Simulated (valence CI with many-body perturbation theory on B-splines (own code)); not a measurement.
Es LXVIII: what the settings do

Calculated by configuration interaction combined with many-body perturbation theory (CI+MBPT): four valence electrons over a frozen Dirac-Fock core [Ar] 3d10, radial functions for each j: 6 s, 6 p, 5 d, 3 f, 1 g, with the one-electron correlation potential Σ1 (screened to all orders), the two-electron term Σ2, the three-electron term Σ3, Breit, model QED; selected single and double excitations, second order for the rest, scaled by the run's own slope (own B-spline code, finite nucleus).

The last digits are not significant, and no measured levels were compared; by estimate large intervals hold to a few tenths of a per cent, small ones and those within an open d or f shell to about a per cent.

The reference run has the lowest level (4s^2 4p1/2^2) J=0 and an ionisation energy of 5258.63 eV. Its largest variational space holds 9999 state functions.

Levels are named by their leading jj configuration (3d3/2^4 stands for four electrons in 3d with j = 3/2), which in mixed levels can hold well under half, so a name can repeat and another be missing.

Changed runs:
A. scale of Σ2 1 → 0.5
B. correlating orbitals by l 3 3 3 2 1 → 4 4 0 0 0
C. selection threshold (hartree) 2e-08 → 1e-05
D. start configuration 4s2 4p2 → 4s2 5p2 (bad on purpose)

Excitation energies of the reference run in cm⁻¹, and shifts in cm⁻¹:

| Level | Reference | A | B | C |
| --- | --- | --- | --- | --- |
| (4s^2 4p1/2 4p3/2) J=1 | 3717370 | -1729 | -181 | -7.0 |
| (4s^2 4p1/2 4p3/2) J=2 | 3767710 | -1449 | +308 | -8.6 |
| (4s 4p1/2^2 4p3/2) J=2 | 5082110 | -1678 | -117 | -8.0 |
| (4s 4p1/2^2 4p3/2) J=1 | 5255120 | +1061 | +541 | -5.9 |
| (4s^2 4p1/2 4d3/2) J=2 | 5686880 | -797 | +883 | -8.3 |
| (4s^2 4p1/2 4d3/2) J=1 | 5925560 | +4503 | +2214 | -8.2 |
| (4s^2 4p1/2 4d5/2) J=2 | 6553300 | +2196 | +1213 | -10 |
| (4s^2 4p1/2 4d5/2) J=3 | 6567880 | +1537 | +1745 | -8.3 |
| (4s 4p1/2^2 4d3/2) J=1 | 7066970 | -367 | +990 | -7.8 |
| (4s 4p1/2^2 4d3/2) J=2 | 7117390 | -158 | +1421 | -11 |
| (4s^2 4p3/2^2) J=2 | 7525490 | -3044 | +247 | -5.9 |
| (4s^2 4p3/2^2) J=0 | 7637380 | -2415 | +934 | +0.1 |
| Ionisation energy (eV) | 5258.63 | -0.33 | -0.14 | -0.00021 |

Run D: It gave no result: the start configuration must fill the lowest shells above the core. The program said: "5p is not the lowest shell of its kind above the core".

Run times: 4 of the runs behind this needed 28 to 40 s of wall time each, on one thread of Arm Neoverse N1. The hosts were shared, so the times are rough.
